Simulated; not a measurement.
Results of a calculation; reference values are marked as such.
Charge is removed step by step from the 3p down level of neutral flerovium, starting from [Ne] 3s2 3p(up 3, down 3) 3d10 4s2 4p6 4d10 4f14 5s2 5p6 5d10 5f14 6s2 6p6 6d10 7s2 7p2. Level of theory: scalar-relativistic Kohn-Sham, LDA (Slater exchange, Perdew-Wang correlation), spin-polarised, spherical densities, finite nucleus; open shells are filled with parallel spins first (spin-orbit coupling, left out, can overturn this in heavy ions); Fermi nuclear charge, rms radius 6.1 fm (estimated from 0.836 A^(1/3) + 0.57 fm) (a radial shooting solver on a logarithmic mesh with Libxc functionals).

[
 {"removed (e)": "0", "E - E(0) (eV)": "0.000", "eigenvalue (eV)": "-8307.0", "E minus straight line (eV)": "0.000"},
 {"removed (e)": "0.25", "E - E(0) (eV)": "2073.6", "eigenvalue (eV)": "-8335.9", "E minus straight line (eV)": "-10.954"},
 {"removed (e)": "0.5", "E - E(0) (eV)": "4154.5", "eigenvalue (eV)": "-8365.1", "E minus straight line (eV)": "-14.634"},
 {"removed (e)": "0.75", "E - E(0) (eV)": "6242.8", "eigenvalue (eV)": "-8394.4", "E minus straight line (eV)": "-10.996"},
 {"removed (e)": "1", "E - E(0) (eV)": "8338.3", "eigenvalue (eV)": "-8423.9", "E minus straight line (eV)": "0.000"}
]

Removing the whole electron costs 8338.3 eV by Delta-SCF, against 8307.0 eV from minus the eigenvalue at the starting occupation. Slater's transition state (half an electron removed) gives 8365.1 eV. Integrating minus the eigenvalue over the occupation (Janak's theorem) gives 8365.2 eV. In this scalar-relativistic scheme the density is built from large components alone, so the theorem holds only approximately. The mean slope of the eigenvalue, de/dn, is 117 eV per electron.

Run times: 5 timed runs behind this took 0.38 to 0.42 s of wall time each (median 0.41 s), on one thread (processor not recorded).
